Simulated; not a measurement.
Coulomb parameter of the 5f shell of neutral americium in the model configuration [Rn] 5f5 7s2 7p2, as a second difference U = [E(n + 0.5) + E(n - 0.5) - 2 E(n)] / (0.5)^2 with all orbitals relaxed. "Bare": the charge of the atom changes with n. "Screened": the 7p shell takes up the change at fixed total charge, which measures U(5f,5f) + U(7p,7p) - 2 U(5f,7p). All-electron calculation, scalar-relativistic Kohn-Sham, PBE, spin-unpolarised, spherical densities, finite nucleus; Fermi nuclear charge, rms radius 5.9048 fm. Program: a radial shooting solver on a logarithmic mesh with Libxc functionals.

| case | configuration | E - E(n) (eV) |
|---|---|---|
| start | [Rn] 5f5 7s2 7p2 | 0.000 |
| bare +0.5 | [Rn] 5f5.5 7s2 7p2 | -6.220 |
| bare -0.5 | [Rn] 5f4.5 7s2 7p2 | 9.133 |
| screened +0.5 | [Rn] 5f5.5 7s2 7p1.5 | -5.482 |
| screened -0.5 | [Rn] 5f4.5 7s2 7p2.5 | 6.971 |

U(bare) = 11.651 eV, U(screened by 7p) = 5.954 eV, against the Slater integral F0(5f,5f) = 20.566 eV with frozen orbitals. The step up makes a negative ion, whose loosely bound charge lowers the bare value.

Timing: 5 timed runs behind this took 0.18 to 0.2 s of wall time each (median 0.19 s), on one thread (processor not recorded).
